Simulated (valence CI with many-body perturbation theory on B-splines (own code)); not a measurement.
Pa⁷⁷⁺ in brief

Calculated by relativistic CI+MBPT: four valence electrons over a frozen Dirac-Fock core [Ne], a basis of 11 s, 11 p, 9 d, 7 f, 5 g, 2 h, 1 i functions for each j, with the one-electron correlation potential Σ1, the two-electron term Σ2, the three-electron term Σ3, Breit, model QED; selected CI, second order for the rest (own B-spline code, finite nucleus).

The last digits are not significant, and no measured levels were compared; by estimate large intervals hold to a few tenths of a per cent, small ones and those within an open d or f shell to about a per cent.

Levels are named by their leading jj configuration (3d3/2^4 stands for four electrons in 3d with j = 3/2), which in mixed levels can hold well under half, so a name can repeat and another be missing.

Rates and lifetimes use the calculated energies. Strong lines usually hold to 10 to 20 %, long lifetimes can be off by a factor of two.

Question: What is the ground level?

Answer: (3s^2 3p1/2^2) J=0, composition 68 % 3s²3p² ³P + 32 % 3s²3p² ¹S.

Question: What is the ionisation energy?

Answer: 11099 eV; NIST lists 11100 ± 120 eV (theoretical).

Question: How well does LS coupling describe the low levels?

Answer: Among the lowest 20 levels the leading LS term, summed over configurations, holds 58 % on average. For single configurations the figures are 54 % in LS and 92 % in jj coupling. Terms mix most in the J = 2 level at 129.11 Ry, where the leading one holds 26 %.

Question: Where does the other parity begin?

Answer: At (3s 3p1/2^2 3p3/2) J=2, 89.24 Ry.

Question: Name the longest-lived excited levels whose lifetime is computed, and their main decay.

Answer: (3s^2 3p1/2 3p3/2) J=2 at 72.42 Ry lives 3.93 ns, mostly by E2 to (3s^2 3p1/2^2) J=0.

Run time: the run behind this took 3.7 min on one thread of Arm Neoverse V1. The host was shared with other jobs.
